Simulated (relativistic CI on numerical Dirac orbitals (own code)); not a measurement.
# Line list: Electric-dipole lines, Og63+

Computed by Dirac-Coulomb-Breit CI, KLI orbitals optimised for each configuration, model QED (radiative potential, 1s self-energy scaled to tabulated hydrogen-like ionisation energies up to Z = 110 and extrapolated), unscaled Slater integrals (own radial code, finite nucleus).

Configuration list (outside the closed core [Ar] 3d10): 4s2.4p6.4d10.4f9, 4s2.4p6.4d9.4f10, 4s2.4p5.4d10.4f10, 4s2.4p6.4d10.4f7.5s2, 4s.4p6.4d10.4f10, 4p6.4d10.4f11, 4p6.4d10.4f10.5s, 4p6.4d10.4f9.5s2. Levels of other configurations are missing.

```
λ vac (Å)                            Lower                           Upper   A (s⁻¹)  E lower (10³ cm⁻¹)  E upper (10³ cm⁻¹)
   25.911   4s2.4p6.4d10.4f9 4K°_17/2 [11]  4s2.4p6.4d9.4f10 4L_19/2 [200]  3.28e+10               450.9              4310.3
   25.943   4s2.4p6.4d10.4f9 4M°_21/2 [13]  4s2.4p6.4d9.4f10 4L_19/2 [200]  5.89e+09               455.7              4310.3
   25.973   4s2.4p6.4d10.4f9 4L°_19/2 [14]  4s2.4p6.4d9.4f10 4L_19/2 [200]  8.86e+09               460.2              4310.3
   26.172   4s2.4p6.4d10.4f9 4M°_21/2 [13]  4s2.4p6.4d9.4f10 6L_21/2 [199]  2.15e+10               455.7              4276.6
   26.203   4s2.4p6.4d10.4f9 4L°_19/2 [14]  4s2.4p6.4d9.4f10 6L_21/2 [199]  1.72e+10               460.2              4276.6
   26.989   4s2.4p6.4d10.4f9 2L°_17/2 [30]  4s2.4p6.4d9.4f10 4L_19/2 [200]  3.64e+09               605.1              4310.3
   29.119   4s2.4p6.4d10.4f9 4K°_17/2 [54]  4s2.4p6.4d9.4f10 4L_19/2 [200]  7.07e+07               876.2              4310.3
   29.134   4s2.4p6.4d10.4f9 4M°_19/2 [55]  4s2.4p6.4d9.4f10 4L_19/2 [200]  4.80e+07               877.9              4310.3
   29.399   4s2.4p6.4d10.4f9 4L°_19/2 [59]  4s2.4p6.4d9.4f10 4L_19/2 [200]  6.84e+06               908.8              4310.3
   29.424   4s2.4p6.4d10.4f9 4M°_19/2 [55]  4s2.4p6.4d9.4f10 6L_21/2 [199]  4.79e+08               877.9              4276.6
   29.592   4s2.4p6.4d10.4f9 2L°_17/2 [66]  4s2.4p6.4d9.4f10 4L_19/2 [200]  4.62e+08               931.0              4310.3
   29.693   4s2.4p6.4d10.4f9 4L°_19/2 [59]  4s2.4p6.4d9.4f10 6L_21/2 [199]  2.08e+06               908.8              4276.6
   30.085   4s2.4p6.4d10.4f9 2L°_17/2 [78]  4s2.4p6.4d9.4f10 4L_19/2 [200]  2.89e+08               986.4              4310.3
   30.605   4s2.4p6.4d10.4f9 2M°_17/2 [90]  4s2.4p6.4d9.4f10 4L_19/2 [200]  3.08e+07              1042.9              4310.3
   30.915   4s2.4p6.4d10.4f9 2M°_19/2 [89]  4s2.4p6.4d9.4f10 6L_21/2 [199]  1.14e+06              1041.9              4276.6
   33.546  4s2.4p6.4d10.4f9 4M°_17/2 [130]  4s2.4p6.4d9.4f10 4L_19/2 [200]  9.64e+05              1329.3              4310.3
   34.188  4s2.4p6.4d10.4f9 2M°_19/2 [144]  4s2.4p6.4d9.4f10 4L_19/2 [200]  1.41e+05              1385.3              4310.3
   34.587  4s2.4p6.4d10.4f9 2M°_19/2 [144]  4s2.4p6.4d9.4f10 6L_21/2 [199]  2.40e+05              1385.3              4276.6
   36.295  4s2.4p6.4d10.4f9 2L°_17/2 [168]  4s2.4p6.4d9.4f10 4L_19/2 [200]  1.82e+05              1555.1              4310.3
```

Terms are leading LS components. Brackets give the number of a level in order of energy, since labels repeat. The list gives strong lines, with weight on those to low levels, without lines whose two gauges differ by over a factor of 2.5, among the lowest 200 of 2768 levels, so that lines to higher ones, which can be the strongest, are missing. Levels whose partners in the same complex of configurations lie outside the list can be far off, and so can their lines. Rates are taken at the computed energies, electric ones in the length gauge.

At this charge energies of transitions that change n are usually good to better than 1 %, and those within a shell (Δn = 0) to a few per cent.

Problem. From the table, what is the radiative lifetime of 4s2.4p6.4d9.4f10 4L_19/2?

Solution. The listed rates from this level add up to about 5.21e+10 s⁻¹, 100 % of its decay; with all channels τ = 1.92e-11 s.

LS names give the leading component of a level, which can be under half, so a name can repeat, a term be missing and a line seem to break the LS rules.

Timing: the calculation behind this needed 1.4 s (wall time) on one thread (processor not recorded).
